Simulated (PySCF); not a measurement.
# Atomic charges by several schemes

Species: CoCp(C2H4)2, C9H13Co (singlet state).
Cartesian coordinates in Å at the PBE0-D3(BJ)/def2-SVP level; atoms count from 1:
```xyz
23
C9H13Co angstrom
Co    -0.005    0.008   -0.049
C     -1.195    0.266    1.619
C     -0.134    1.211    1.656
C      1.076    0.470    1.660
C      0.761   -0.924    1.680
C     -0.643   -1.051    1.659
H     -2.258    0.501    1.574
H     -0.232    2.295    1.651
H      2.081    0.890    1.658
H      1.480   -1.742    1.690
H     -1.206   -1.982    1.647
C      1.404    0.745   -1.270
C      1.454   -0.657   -1.252
H      0.998    1.270   -2.138
H      2.130    1.333   -0.700
H      2.220   -1.172   -0.664
H      1.089   -1.234   -2.105
C     -1.398   -0.738   -1.283
C     -1.421    0.665   -1.306
H     -0.987   -1.299   -2.126
H     -2.144   -1.290   -0.704
H     -2.185    1.216   -0.751
H     -1.026    1.208   -2.168
```

Density: PBE0/pcSseg-1 (pcSseg-2 on Co) (PySCF); schemes: Mulliken, IAO, Hirshfeld and ESP-fitted. Isolated species at its PBE0-D3(BJ)/def2-SVP geometry, gas phase.

Tabulate the Mulliken, IAO, Hirshfeld and ESP-fitted charges.

In e; atoms taken as equivalent share a row and are averaged (×n: the atom named and its like, n in all):

| atom | environment | Mulliken | IAO | Hirshfeld | ESP-fitted |
| --- | --- | --- | --- | --- | --- |
| Co1 | cobalt bonded to 9 C | -0.673 | +0.869 | +0.318 | -0.013 |
| C2 (×5) | carbon bonded to 2 C, Co and H | -0.043 | -0.238 | -0.071 | -0.153 |
| H7 (×5) | hydrogen on C2 | +0.096 | +0.160 | +0.061 | +0.176 |
| C12/C13/C18/C19 | carbon bonded to C, Co and 2 H | -0.140 | -0.396 | -0.138 | -0.319 |
| H14 (×8) | hydrogen on C12 | +0.121 | +0.138 | +0.036 | +0.146 |

Mean size of the charges over all atoms: IAO 0.241 e, ESP-fitted 0.179 e, Mulliken 0.126 e, Hirshfeld 0.079 e. Each set sums to the total charge, 0, to within 0.001 e. The Mulliken scheme gives each basis function's population to the atom it is centred on and halves the overlap population of two atoms between them.

Some averages cover members that differ in this geometry: C2 (×5), ESP-fitted -0.284 to -0.059; C2 (×5), Mulliken -0.082 to +0.003; C12/C13/C18/C19, ESP-fitted -0.349 to -0.284; H14 (×8), ESP-fitted +0.124 to +0.160 e.

Lowest charge. The schemes don't all agree: Mulliken Co1 (-0.673); IAO C12/C13/C18/C19 (-0.396); Hirshfeld C12/C13/C18/C19 (-0.138); ESP-fitted C12/C13/C18/C19 (-0.319).

Highest charge. The schemes don't all agree: Mulliken H14 (×8) (+0.121); IAO Co1 (+0.869); Hirshfeld Co1 (+0.318); ESP-fitted H7 (×5) (+0.176).

Sum the charges by element, for elements with more than one atom.

```csv
element,atoms,Mulliken,IAO,Hirshfeld,ESP-fitted
C,9,-0.776,-2.774,-0.908,-2.040
H,13,+1.449,+1.905,+0.590,+2.053
```

How many electrons does the Hirshfeld scheme count on C13?

Its own charge is -0.139 e, so Z − q = 6.139.

Time and hardware: the PBE0/pcSseg-1 Co:pcSseg-2 NMR shielding run behind this (23 atoms in its input) needed 1.9 min on 2 threads of Intel Xeon Platinum 8488C, with a peak memory of 2.3 GiB. The host was shared with other jobs.
